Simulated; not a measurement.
All-electron atom: Ba2+ in [Xe] (the NIST ground configuration). Calculated with a radial shooting solver on a logarithmic mesh with Libxc functionals: Dirac Kohn-Sham, PBE, spin-unpolarised, spherical densities, finite nucleus; Fermi nuclear charge, rms radius 4.8378 fm.

Unscreened Slater integrals over Kohn-Sham orbitals (cm^-1). Large and small components are both included. Empty in this configuration: 6s1/2.

| integral | value |
|---|---|
| F0(5p3/2,5p3/2) | 102930 |
| F2(5p3/2,5p3/2) | 55654 |
| F0(5p3/2,5p1/2) | 105020 |
| G2(5p3/2,5p1/2) | 56467 |
| F0(5p3/2,5s1/2) | 110580 |
| G1(5p3/2,5s1/2) | 73207 |
| F0(5p3/2,4d5/2) | 128640 |
| F2(5p3/2,4d5/2) | 36239 |
| G1(5p3/2,4d5/2) | 10424 |
| G3(5p3/2,4d5/2) | 10048 |
| F0(5p3/2,6s1/2) | 61287 |
| G1(5p3/2,6s1/2) | 5888.8 |
| F0(5p1/2,5p1/2) | 107290 |
| F0(5p1/2,5s1/2) | 113350 |
| G1(5p1/2,5s1/2) | 77309 |
| F0(5p1/2,4d5/2) | 133450 |
| G3(5p1/2,4d5/2) | 11388 |
| F0(5p1/2,6s1/2) | 61650 |
| G1(5p1/2,6s1/2) | 5274.0 |
| F0(5s1/2,5s1/2) | 120860 |
| F0(5s1/2,4d5/2) | 147510 |
| G2(5s1/2,4d5/2) | 17039 |
| F0(5s1/2,6s1/2) | 62613 |
| G0(5s1/2,6s1/2) | 3223.2 |
| F0(4d5/2,4d5/2) | 245890 |
| F2(4d5/2,4d5/2) | 125070 |
| F4(4d5/2,4d5/2) | 83473 |
| F0(4d5/2,6s1/2) | 66458 |
| G2(4d5/2,6s1/2) | 2226.9 |
| F0(6s1/2,6s1/2) | 50390 |

Timing: the calculation behind this took 0.1 s of wall time on one thread (processor not recorded).
